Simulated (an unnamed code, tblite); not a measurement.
Forces on Cu(CO)(SiH3) (CH₃CuOSi) at its B3LYP-D4/def2-SVP geometry. Total charge 0; singlet.

The xTB rows come from tblite.

GFN1-xTB (tblite), largest force 0.92 eV/Å:

```xyz
7
positions Å, forces eV/Å
Cu   -0.799    0.268   -0.264    0.219   -0.075    0.069
C    -2.520    0.858   -0.794   -0.837    0.285   -0.263
O    -3.548    1.214   -1.100    0.744   -0.255    0.230
Si    1.304   -0.445    0.407   -0.391    0.134   -0.121
H     2.429    0.118   -0.417   -0.199   -0.403    0.527
H     1.490   -1.936    0.343    0.269    0.621    0.148
H     1.644   -0.076    1.824    0.195   -0.307   -0.590
```

GFN2-xTB (tblite), largest force 1.37 eV/Å:

```
Cu -1.240 0.415 -0.409
C 1.176 -0.400 0.371
O -0.241 0.083 -0.073
Si -0.148 0.058 -0.025
H -0.032 -0.285 0.358
H 0.262 0.357 0.120
H 0.222 -0.228 -0.342
```

PBE0-D4/def2-TZVP (unnamed code), largest force 1.01 eV/Å:

```
Cu -0.127 0.044 -0.038
C -0.727 0.254 -0.213
O 0.916 -0.318 0.271
Si 0.060 -0.020 0.020
H -0.082 -0.040 0.058
H -0.015 0.107 0.004
H -0.025 -0.026 -0.102
```

Wall time with 7 atoms in the input: PBE0-D4/def2-TZVP single point in the unnamed code, 2.7 s on 4 threads, on Arm Neoverse V1. The hosts were shared, and the unnamed code was a development build.
